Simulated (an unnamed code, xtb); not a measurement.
Stretching the Se4–H5 bond in BH3Se (SMILES B[SeH]) (multiplicity 1 held, fragments rigid). Energies count from the point at 1.473 Å.
Geometry at that point (charge 0, multiplicity 1):
```xyz
5

B      0.450    -0.040    -1.503
H     -0.289    -0.560    -2.270
H      1.487     0.437    -1.819
Se    -0.132    -0.011     0.315
H      1.030     0.692     0.887
```

```csv
level,energy at R = 4.715 Å (kJ/mol),cost
GFN2-xTB,342.2,-
R-HF/cc-pVDZ,723.4,-
U-HF/cc-pVDZ,236.7,-
R-MP2/cc-pVDZ,386.1,-
U-MP2/cc-pVDZ,311.7,-
R-SCS-MP2/cc-pVDZ,325.7,-
U-SCS-MP2/cc-pVDZ,316.7,-
R-CCSD/cc-pVDZ,365.9,-
U-CCSD/cc-pVDZ,315.7,-
R-CCSD(T)/cc-pVDZ,282.5,-
U-CCSD(T)/cc-pVDZ,317.6,-
"CASSCF(4,3)/cc-pVDZ",292.0,-
"FIC-NEVPT4(SD) on CASSCF(4,3)/cc-pVDZ",317.2,×1
"FIC-MRCISD+Q on CASSCF(4,3)/cc-pVDZ",317.8,×1
```

The rows run from 236.7 (U-HF/cc-pVDZ) to 723.4 kJ/mol (R-HF/cc-pVDZ). In cc-pVDZ the value moves R-HF 723.4, R-MP2 386.1, R-CCSD 365.9, R-CCSD(T) 282.5, a shift of -440.9 from R-HF to R-CCSD(T). Restricted coupled cluster fails at so long a bond: R-CCSD ends too high and R-CCSD(T) too low beside U-CCSD(T), FIC-NEVPT4(SD) and FIC-MRCISD+Q (317.2 to 317.8 kJ/mol), so neither restricted value is the bond's true energy.

R- and RO- levels are restricted; in cc, def2 and unpolarised 6-31G sets they are followed outwards from rest. U- levels take the lowest unrestricted solution at each point, which mixes spins at long bonds. Active spaces are followed from a long bond inwards. Curves can end on different states.

Cores are frozen in the correlated methods. Filled d and f shells under p-block atoms count as core.

Doubts at one or more of the structures used: a restricted determinant that unrestricted orbitals would lower (R-HF/cc-pVDZ, R-MP2/cc-pVDZ, R-SCS-MP2/cc-pVDZ, R-CCSD/cc-pVDZ, R-CCSD(T)/cc-pVDZ); a spin-contaminated determinant (U-HF/cc-pVDZ, U-MP2/cc-pVDZ, U-SCS-MP2/cc-pVDZ, U-CCSD/cc-pVDZ, U-CCSD(T)/cc-pVDZ); other coupled-cluster roots lie near (R-CCSD/cc-pVDZ, R-CCSD(T)/cc-pVDZ); active orbitals that take no part (CASSCF(4,3)/cc-pVDZ, FIC-NEVPT4(SD) on CASSCF(4,3)/cc-pVDZ, FIC-MRCISD+Q on CASSCF(4,3)/cc-pVDZ).

Run with the unnamed code (Gaussian basis) for Hartree–Fock, density functionals and correlated methods; xtb for the GFN methods. Each number belongs to the level named beside it. The GFN methods have no spin term and hold the electronic entropy of 300 K.

Costs are rough ratios of core time to FIC-NEVPT4(SD) on CASSCF(4,3)/cc-pVDZ (about 5 s over the structures, on one shared machine); a dash marks a level with no comparable run of its own.

The unnamed code is an electronic-structure program.
